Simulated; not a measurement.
Consider the substitution at a C–O bond: `C[CH2][Al]([OH])[O]C` + `O[SiH](Br)O[SiH3]` → `CO[SiH](Br)O[SiH3]` + `C[CH2][Al]([OH])[OH]`.

Computed with an electronic-structure code on PBE0-D4/def2-TZVP structures; ΔE is electronic, products minus reactants. CCSD(T)/CBS is the MP2 limit (def2-TZVPP, def2-QZVPP) plus CCSD(T) − MP2 in def2-TZVPP, frozen cores. DFT in def2-TZVPP. For Br outer-core shells are correlated without core-valence functions, which leaves a few kJ/mol of doubt a bond. Scalar relativity is left out up to krypton. Each species was taken in one conformer, which may not be the lowest.

(1) Is it downhill or uphill in electronic energy at CCSD(T)/CBS, and by how much? (Estimate.)

(2) What do these levels give: B2PLYP, HF/def2-TZVPP, CCSD(T)/def2-TZVPP, SCS-MP2/def2-QZVPP, HF/CBS(def2), CCSD/CBS(def2)? (An estimate is asked.)

Largest T1 diagnostic among the species: 0.011.

## Answers

(1) The program gave: Downhill: ΔE = -8.2 kJ/mol.

(2) Computed: B2PLYP -6.4, HF/def2-TZVPP -5.5, CCSD(T)/def2-TZVPP -7.4, SCS-MP2/def2-QZVPP -8.5, HF/CBS(def2) -5.8, CCSD/CBS(def2) -7.9 kJ/mol.

Wall times of runs on species here: PBE0-D4/def2-TZVP vibrational analysis (3 runs), 2.3 to 3 min each. They ran on 2 to 4 threads of various AMD EPYC and Arm Neoverse processors, plus one NVIDIA H100 GPU for one of the runs. Shared hosts and GPUs; development build.
